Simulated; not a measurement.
`C[SiH2][GeH2][F]` + H₂Te → `C[SiH2][TeH]` + `[F][GeH3]` at 500 K and 1 bar (cleavage of the Si–Ge bond).

Calculated with an electronic-structure code (gas phase, PBE0-D4/def2-TZVP geometries, no zero-point term in ΔE). CCSD(T)/CBS is the MP2 limit (def2-TZVPP, def2-QZVPP) plus CCSD(T) − MP2 in def2-TZVPP, frozen cores. Elements past krypton have def2 core potentials. For Ge, Te outer-core shells are correlated without core-valence functions, which leaves a few kJ/mol of doubt a bond. Scalar relativity is left out up to krypton. One conformer a species, not always the lowest.

| species | CCSD(T)/CBS energy (Eh) | H − E (kJ/mol) | S (J/(mol·K)) |
| --- | --- | --- | --- |
| `C[SiH2][GeH2][F]` | -2507.28809 | 238.9 | 435.2 |
| H₂Te | -268.91024 | 48.9 | 247.6 |
| `C[SiH2][TeH]` | -598.49179 | 199.8 | 390.8 |
| `[F][GeH3]` | -2177.72589 | 90.4 | 283.2 |

H − E and S are ideal-gas, rigid-rotor, harmonic terms from PBE0-D4/def2-TZVP, for one conformer and one mirror image of each species. 1 Eh = 2625.50 kJ/mol, R = 8.31446 J/(mol·K).

**Question.** By hand: ΔE, ΔH, ΔS and ΔG.

**Answer.** ΔE = (-598.49179) + (-2177.72589) − (-2507.28809) − (-268.91024) = -0.01935 Eh = -50.8 kJ/mol. Δ(H − E) = 199.8 + 90.4 − 238.9 − 48.9 = 2.4, so ΔH = -48.4 kJ/mol. ΔS = 390.8 + 283.2 − 435.2 − 247.6 = -8.8 J/(mol·K). ΔG = -48.4 − 500 × (-8.8)/1000 = -44.0 kJ/mol.

**Question.** By hand: the equilibrium constant, and the temperature at which ΔG would vanish if ΔH and ΔS stayed fixed.

**Answer.** log₁₀ K = −ΔG/(RT ln 10) = 4.6. ΔG = 0 at ΔH/ΔS = 5500 K, far beyond where these terms or the molecules hold.

The number of gas molecules stays the same, so ΔS is small and ΔH decides. A doubt of 5 kJ/mol in ΔE shifts log₁₀ K by 0.5 here. Other conformers and mirror images would add mixing entropy, several J/(mol·K) or more a flexible species. Modes under 60 cm⁻¹, often nearly free rotors, make the harmonic entropy too high. These are equilibria of isolated gas molecules and say nothing of rates. Largest T1 diagnostic: 0.012 (customary marks: 0.02 for closed shells, 0.045 for open ones).

Wall-clock times of runs on species here (3 to 11 atoms): PBE0-D4/def2-TZVPP single point (4 runs), 0.25 to 3.3 s each on 2 to 4 threads; CCSD(T)/def2-QZVPP single point, 3 s on 2 threads; PBE0-D4/def2-TZVP relaxation (4 runs), 1.4 to 41 s each on 2 to 4 threads; MP2/def2-QZVPP single point (3 runs), 8.5 to 25 s each on 2 to 4 threads; CCSD(T)/def2-TZVPP single point (4 runs), 0.75 s to 2.6 min each on 2 to 4 threads; PBE0-D4/def2-TZVP vibrational analysis (4 runs), 1.5 s to 2.4 min each on 2 to 4 threads. The processor was Arm Neoverse V2 (where recorded). Some hosts were shared with other jobs. The program was a development build.
